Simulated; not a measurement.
Reactions of CH2OSSe (`OC(=S)[SeH]`).

Isolated molecules relaxed with PBE0-D4/def2-TZVP; ΔE leaves out vibrations. CCSD(T)/CBS adds triple-zeta CCSD(T) − MP2 to the extrapolated MP2 energy (def2 sets, frozen cores). This one scheme is used for every species. For Se outer-core shells are correlated without core-valence functions, which leaves a few kJ/mol of doubt a bond. Scalar relativity is left out up to krypton. Each species was taken in one conformer, which may not be the lowest. Close contacts that the SMILES don't draw, and that count in the energies: Se···Al 2.70 Å in `[AlH2][CH2][SiH2][SeH]`.

(1) Order these by ΔE at CCSD(T)/CBS, lowest first. (Best estimate.)
A. `OC(=S)[SeH]` + PH₃ → `P[SeH]` + `OC=S`
B. `OC(=S)[SeH]` + `CC(F)F` → `CC(F)(F)[SeH]` + `OC=S`
C. `OC(=S)[SeH]` + `N[SiH3]` → `OC(=S)N[SiH3]` + H₂Se
D. `OC(=S)[SeH]` + `N[Si]1(F)CO1` → `F[Si]1([SeH])CO1` + `NC(O)=S`
E. `OC(=S)[SeH]` + CH₄ → `CC(=S)[SeH]` + H₂O
F. `OC(=S)[SeH]` + `C[SiH2][CH2][AlH2]` → `[AlH2][CH2][SiH2][SeH]` + `CC(O)=S`
G. `OC(=S)[SeH]` + propene → `C=C(C)[SeH]` + `OC=S`
H. `OC(=S)[SeH]` + `[NH2][Zn][OH]` → `[OH][Zn][SeH]` + `NC(O)=S`

Largest T1 diagnostic: 0.018, for `OC=S`.

Results:

(1) H (-144.5 kJ/mol), F (-117.1 kJ/mol), C (-57.3 kJ/mol), D (-32.7 kJ/mol), A (-22.7 kJ/mol), E (+3.4 kJ/mol), G (+27.1 kJ/mol), B (+46.8 kJ/mol).

Wall times of runs on species here (3 to 13 atoms): PBE0-D4/def2-TZVP relaxation (22 runs), 0.8 to 69 s each; PBE0-D4/def2-TZVP vibrational analysis (17 runs), 0.8 s to 3.2 min each. They ran on 2 to 4 threads of various AMD EPYC, Arm Neoverse and Intel Xeon processors (where recorded). Some hosts were shared with other jobs. The program was a development build.
